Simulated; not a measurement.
Geometry (Å), basis def2-TZVPD:
```xyz
4

F      1.35220     0.02690    -0.15771
S     -0.03515    -0.03522     0.44456
F     -0.65726     1.17090    -0.22593
F     -0.63246    -1.13518    -0.40669
```

Output of a run of the program:

```
Functional definition: PBE-QIDH
integrals: 0.21 GiB planned
1066 factors; integrals over basis functions are off by at most 1.2e-3 eV
mean field: 0.69 GiB planned
mean field evaluation 1: about -18948.6921 eV, gradient 6.9e1 eV
mean field evaluation 2: about -18948.8402 eV, gradient 6.9e1 eV
mean field evaluation 4: about -18955.4638 eV, gradient 2.2e0 eV
mean field evaluation 8: about -18955.5113 eV, gradient 2.1e-1 eV
mean field evaluation 16: about -18955.5115 eV, gradient 3.5e-5 eV
mean field -18955.51147180 eV, -696.6021980816 hartree, gradient 7.9e-6 eV, S^2 0.000000; 0 other end points of the search recorded, 0 dependent functions left out
8 core orbitals not correlated
reference -18955.51148291 eV, -696.6021984897 hartree; 13, 13 occupied and 145, 145 virtual orbitals, 1066 factors
second order -28.11727916 eV of doubles, -0.00000000 eV of singles
Total energy: -18964.88390929 eV, -696.9466288066 hartree
```

Q: Write an input that produces this run.

A: This is not unique; one that fits is 
Input:
```yaml
crystal:
  periodic: [false, false, false]
  atoms:
    - {symbol: F, position_ang: [1.35220294, 0.02690012, -0.15770586]}
    - {symbol: S, position_ang: [-0.03514699, -0.03522348, 0.44455899]}
    - {symbol: F, position_ang: [-0.65725713, 1.17090359, -0.22593232]}
    - {symbol: F, position_ang: [-0.63246229, -1.13518419, -0.40668892]}
basis:
  gaussian:
    orbitals: def2-TZVPD
hamiltonian:
  xc: {name: PBE-QIDH}
total_charge: 1
magnetization: {spin_polarized: false}
correlation: {electrons: outside_noble_gas}
```
